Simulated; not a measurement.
No, 102 electrons, occupied as [Rn] 5f14 7s2. Calculated with a radial shooting solver on a logarithmic mesh with Libxc functionals: Dirac Kohn-Sham, Slater X-alpha with alpha = 0.561, spin-unpolarised, spherical densities, finite nucleus; Fermi nuclear charge, rms radius 5.9 fm (estimated from 0.836 A^(1/3) + 0.57 fm).

Unscreened Slater integrals over Kohn-Sham orbitals (eV). Large and small components are both included.

integral,value
"F0(5f7/2,5f7/2)",22.509
"F2(5f7/2,5f7/2)",10.857
"F4(5f7/2,5f7/2)",7.0200
"F6(5f7/2,5f7/2)",5.1343
"F0(5f7/2,7s1/2)",8.0880
"G3(5f7/2,7s1/2)",0.40323
"F0(5f7/2,5f5/2)",23.038
"F2(5f7/2,5f5/2)",11.153
"F4(5f7/2,5f5/2)",7.2233
"G2(5f7/2,5f5/2)",11.131
"G4(5f7/2,5f5/2)",7.2122
"G6(5f7/2,5f5/2)",5.2799
"F0(5f7/2,6p3/2)",16.845
"F2(5f7/2,6p3/2)",6.9378
"G2(5f7/2,6p3/2)",4.3762
"G4(5f7/2,6p3/2)",3.1968
"F0(7s1/2,7s1/2)",6.2620
"F0(7s1/2,5f5/2)",8.1180
"G3(7s1/2,5f5/2)",0.35148
"F0(7s1/2,6p3/2)",7.8517
"G1(7s1/2,6p3/2)",0.96505
"F0(5f5/2,5f5/2)",23.597
"F2(5f5/2,5f5/2)",11.480
"F4(5f5/2,5f5/2)",7.4509
"F0(5f5/2,6p3/2)",17.068
"F2(5f5/2,6p3/2)",6.8718
"G2(5f5/2,6p3/2)",4.1314
"G4(5f5/2,6p3/2)",3.0511
"F0(6p3/2,6p3/2)",14.651
"F2(6p3/2,6p3/2)",7.9099

The run behind this needed 0.28 s on one thread (processor not recorded).
